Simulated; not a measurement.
## One elementary step

Start structure (CH5ClZn, singlet), relaxed at PBE0-D4/def2-TZVP:

Zn1  (-0.345, -0.369, -0.937)
C2  (1.164, -0.792, 0.181)
Cl3  (-1.992, 0.078, -2.180)
H4  (-1.380, 1.880, 1.164)
H5  (-1.828, 1.826, 0.568)
H6  (2.097, -0.630, -0.362)
H7  (1.163, -0.158, 1.069)
H8  (1.122, -1.835, 0.498)
(Å)

The step: CH₃ClZn ([CH3][Zn][Cl]) + H₂ → ZnHCl ([Cl][ZnH]) + CH₄; bonds formed: Zn1–H5, C2–H4; bonds broken: Zn1–C2, H4–H5. Basis: def2-TZVPP and def2-QZVPP; cores frozen in the correlated methods. The 3s and 3p shells of Cu and Zn are frozen; filled d shells are correlated. Extrapolation: Hartree–Fock as exp(−7.88 √X), correlation as X^−2.97. Energies below are by CCSD(T) at an estimated basis limit (MP2 extrapolated from triple and quadruple zeta, plus CCSD(T) − MP2 in triple zeta).

What are the electronic barrier and the energy of the step, from the start structure to the end structure? (Judge from chemistry; the value comes from the calculation.)

By the calculation: Barrier 48.14 kcal/mol; step energy -8.68 kcal/mol (downhill); reverse barrier, their difference, 56.82 kcal/mol. Barrier and step energy count from the start structure, the reverse barrier from the end structure.

The saddle point: One imaginary mode of 1632i cm⁻¹.
| pair | start (Å) | saddle (Å) | end (Å) |
| --- | --- | --- | --- |
| Zn1–H5 | 3.05 | 1.76 | 1.52 |
| C2–H4 | 3.82 | 1.53 | 1.09 |
| Zn1–C2 | 1.93 | 2.14 | 3.35 |
| H4–H5 | 0.75 | 1.11 | 3.00 |

Zero-point energy (harmonic, PBE0-D4): ZPE is 30.24 kcal/mol at the start and 30.60 kcal/mol at the saddle, so the barrier goes from 48.14 to 48.51 kcal/mol.

T1 diagnostic: at most 0.014. The end structure is not quite a true minimum (one mode of 29i cm⁻¹).

Labels in which every atom is bracketed show which atoms are joined, not bond orders.

For scale, one of the runs: CCSD(T)/def2-TZVPP, 207 basis functions, launched by `dft run in.yaml --threads 4 --pin off --events-out ev --progress --plain --max-ram 9574MiB`. Time: 70 s of wall clock on 4 CPU threads of an Intel Xeon; the host was shared. Peak host memory: 2.6 GiB.
